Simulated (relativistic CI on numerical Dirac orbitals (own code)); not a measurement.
## Line list: Electric-dipole lines, Og XLV

These numbers are calculated, not measured: Dirac-Coulomb-Breit CI, KLI orbitals optimised for each configuration, model QED, unscaled Slater integrals (own radial code, finite nucleus).

Configurations in the expansion (outside the closed core [Kr] 4d10 4f14): 5s2 5p6 5d6, 5s2 5p6 5d5 5f, 5s2 5p5 5d7, 5s2 5p6 5d5 5g, 5s2 5p4 5d8, 5s2 5p6 5d5 6s, 5s 5p6 5d7, 5s2 5p6 5d4 5f 6s, 5s2 5p6 5d4 6s2, 5s2 5p6 5d5 6p, 5p6 5d8, 5s2 5p6 5d5 6d, 5s2 5p6 5d5 7s, 5s 5p6 5d5 6s2, 5s 5p6 5d6 6s, 5p6 5d7 6s. Levels of other configurations are missing.

| λ vac (nm) | Lower | Upper | A (s⁻¹) | E lower (eV) | E upper (eV) |
| --- | --- | --- | --- | --- | --- |
| 3.8287 | 5s2 5p6 5d6 3F_4 [1] | 5s2 5p6 5d5 5f 3D°_3 [186] | 1.13e+12 | 0.000 | 323.827 |
| 3.8478 | 5s2 5p6 5d6 3P_2 [2] | 5s2 5p6 5d5 5f 3P°_1 [189] | 2.80e+12 | 2.591 | 324.813 |
| 3.8500 | 5s2 5p6 5d6 3P_2 [2] | 5s2 5p6 5d5 5f 3F°_3 [188] | 8.66e+11 | 2.591 | 324.625 |
| 3.8563 | 5s2 5p6 5d6 3P_2 [2] | 5s2 5p6 5d5 5f 3P°_1 [187] | 7.72e+12 | 2.591 | 324.104 |
| 3.8564 | 5s2 5p6 5d6 3P_0 [3] | 5s2 5p6 5d5 5f 3D°_1 [194] | 1.08e+13 | 9.554 | 331.055 |
| 3.8578 | 5s2 5p6 5d6 3F_4 [1] | 5s2 5p6 5d5 5f 3F°_4 [180] | 9.27e+12 | 0.000 | 321.386 |
| 3.8596 | 5s2 5p6 5d6 3P_2 [2] | 5s2 5p6 5d5 5f 3D°_3 [186] | 7.49e+12 | 2.591 | 323.827 |
| 3.8670 | 5s2 5p6 5d6 3F_4 [1] | 5s2 5p6 5d5 5f 3H°_4 [178] | 1.87e+12 | 0.000 | 320.623 |
| 3.8684 | 5s2 5p6 5d6 3P_2 [2] | 5s2 5p6 5d5 5f 3P°_2 [185] | 8.94e+12 | 2.591 | 323.098 |
| 3.8701 | 5s2 5p6 5d6 3F_4 [1] | 5s2 5p6 5d5 5f 3D°_3 [177] | 8.18e+12 | 0.000 | 320.368 |
| 3.8714 | 5s2 5p6 5d6 3P_2 [2] | 5s2 5p6 5d5 5f 3G°_3 [184] | 1.86e+12 | 2.591 | 322.848 |
| 3.8722 | 5s2 5p6 5d6 3F_4 [1] | 5s2 5p6 5d5 5f 3G°_5 [176] | 1.02e+13 | 0.000 | 320.187 |
| 3.8850 | 5s2 5p6 5d6 3F_4 [1] | 5s2 5p6 5d5 5f 3F°_3 [173] | 7.43e+11 | 0.000 | 319.139 |
| 3.9514 | 5s2 5p6 5d6 3F_4 [1] | 5s2 5p6 5d5 5f 3F°_4 [157] | 6.06e+11 | 0.000 | 313.772 |
| 4.7129 | 5s2 5p6 5d6 3G_5 [7] | 5s2 5p6 5d5 5f 5F°_5 [169] | 5.33e+11 | 54.574 | 317.646 |
| 4.7156 | 5s2 5p6 5d6 5D_3 [4] | 5s2 5p6 5d5 5f 3F°_4 [157] | 8.63e+11 | 50.846 | 313.772 |
| 4.7208 | 5s2 5p6 5d6 3H_6 [8] | 5s2 5p6 5d5 5f 5F°_5 [169] | 1.03e+12 | 55.014 | 317.646 |
| 4.7233 | 5s2 5p6 5d6 3G_5 [7] | 5s2 5p6 5d5 5f 3H°_6 [167] | 4.66e+11 | 54.574 | 317.069 |
| 4.7312 | 5s2 5p6 5d6 3H_6 [8] | 5s2 5p6 5d5 5f 3H°_6 [167] | 7.21e+11 | 55.014 | 317.069 |
| 4.7497 | 5s2 5p6 5d6 3G_5 [7] | 5s2 5p6 5d5 5f 3F°_4 [163] | 8.70e+11 | 54.574 | 315.609 |
| 4.7685 | 5s2 5p6 5d6 3D_3 [10] | 5s2 5p6 5d5 5f 3F°_4 [168] | 7.82e+11 | 57.310 | 317.318 |
| 4.7770 | 5s2 5p6 5d6 5D_4 [5] | 5s2 5p6 5d5 5f 3G°_5 [147] | 5.71e+11 | 51.243 | 310.786 |
| 4.7836 | 5s2 5p6 5d6 1G_4 [13] | 5s2 5p6 5d5 5f 3H°_5 [183] | 8.77e+11 | 62.621 | 321.807 |
| 4.7978 | 5s2 5p6 5d6 3H_6 [8] | 5s2 5p6 5d5 5f 3K°_7 [156] | 9.34e+11 | 55.014 | 313.431 |
| 4.8016 | 5s2 5p6 5d6 3G_5 [7] | 5s2 5p6 5d5 5f 3I°_6 [154] | 5.42e+11 | 54.574 | 312.787 |
| 4.8029 | 5s2 5p6 5d6 3F_4 [1] | 5s2 5p6 5d5 5f 3G°_5 [54] | 8.32e+11 | 0.000 | 258.147 |
| 4.8179 | 5s2 5p6 5d6 3P_2 [2] | 5s2 5p6 5d5 5f 3G°_3 [57] | 7.49e+11 | 2.591 | 259.933 |
| 4.8208 | 5s2 5p6 5d6 3P_2 [2] | 5s2 5p6 5d5 5f 3D°_2 [56] | 7.48e+11 | 2.591 | 259.776 |
| 4.8361 | 5s2 5p6 5d6 3F_4 [1] | 5s2 5p5 5d7 3F°_4 [52] | 7.14e+11 | 0.000 | 256.370 |
| 4.8469 | 5s2 5p6 5d6 3F_4 [1] | 5s2 5p5 5d7 3D°_3 [51] | 6.94e+11 | 0.000 | 255.801 |

Terms are leading LS components. Brackets give the number of a level in order of energy, since labels repeat. The list gives strong lines, with weight on those to low levels, without lines whose two gauges differ by over a factor of 2.5, among the lowest 200 of 2842 levels, so that lines to higher ones, which can be the strongest, are missing. Levels whose partners in the same complex of configurations lie outside the list can be far off, and so can their lines. Rates are taken at the computed energies, electric ones in the length gauge.

At this charge energies of transitions that change n are usually good to better than 1 %, and those within a shell (Δn = 0) to a few per cent.

LS names give the leading component of a level, which can be under half, so a name can repeat, a term be missing and a line seem to break the LS rules.

Time and hardware: the calculation behind this took 2.4 s of wall time on one thread (processor not recorded).
